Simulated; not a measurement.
Cd4+, configuration [Kr] 4d8 (the NIST ground configuration).

All-electron calculation, scalar-relativistic Kohn-Sham, SCAN, spin-polarised, spherical densities, finite nucleus; open shells are filled with parallel spins first (spin-orbit coupling, left out, can overturn this in heavy ions); meta-GGA in the generalised Kohn-Sham scheme; Fermi nuclear charge, rms radius 4.6087 fm. Program: a radial shooting solver on a logarithmic mesh with Libxc functionals.

Energy parts (hartree):
total: -5591.36398
kinetic: 5818.53940
electron-nucleus: -13430.92003
Hartree: 2174.57125
exchange-correlation: -153.55460

Orbitals (lengths in bohr, moments of r in powers of bohr; r(90%) holds 90 % of the orbital's charge):
| orbital | occ. | eigenvalue (hartree) | <r^2> | r(90%) | <r^4> |
|---|---|---|---|---|---|
| 1s up | 1 | -978.6764 | 0.001250 | 0.0546 | 4.072e-06 |
| 1s down | 1 | -978.6759 | 0.001250 | 0.0546 | 4.072e-06 |
| 2s up | 1 | -147.6189 | 0.02041 | 0.203 | 0.0007170 |
| 2s down | 1 | -147.6003 | 0.02041 | 0.203 | 0.0007169 |
| 2p up | 3 | -132.5342 | 0.01611 | 0.187 | 0.0005159 |
| 2p down | 3 | -132.5189 | 0.01611 | 0.187 | 0.0005158 |
| 3s up | 1 | -29.39653 | 0.1461 | 0.526 | 0.03267 |
| 3s down | 1 | -29.38859 | 0.1460 | 0.526 | 0.03264 |
| 3p up | 3 | -24.40475 | 0.1475 | 0.536 | 0.03497 |
| 3p down | 3 | -24.39447 | 0.1475 | 0.536 | 0.03492 |
| 3d up | 5 | -16.63185 | 0.1332 | 0.528 | 0.03312 |
| 3d down | 5 | -16.61338 | 0.1331 | 0.528 | 0.03304 |
| 4s up | 1 | -6.01922 | 0.8624 | 1.26 | 1.100 |
| 4s down | 1 | -5.93392 | 0.8610 | 1.26 | 1.098 |
| 4p up | 3 | -4.52977 | 1.016 | 1.38 | 1.580 |
| 4p down | 3 | -4.44265 | 1.016 | 1.39 | 1.586 |
| 4d up | 5 | -2.34707 | 1.532 | 1.75 | 4.005 |
| 4d down | 3 | -2.26353 | 1.556 | 1.77 | 4.171 |

The highest occupied level is 4d down at -61.594 eV. The spin density at the nucleus is -1.741 e/bohr^3 (1s -0.111, 2s -0.981, 3s 0.906, 4s -1.556). For comparison, the ionisation energy in NIST's Atomic Spectra Database is 68 eV (theoretical). In exact Kohn-Sham theory the highest level is minus the ionisation energy, but local and semilocal functionals leave it too shallow, through self-interaction and a potential that decays too fast; potentials with the right tail come closer.

Empty levels of this run are not shown, since the potential may be unsettled where no density lies.

Cost: the run behind this needed 0.27 s on one thread (processor not recorded).
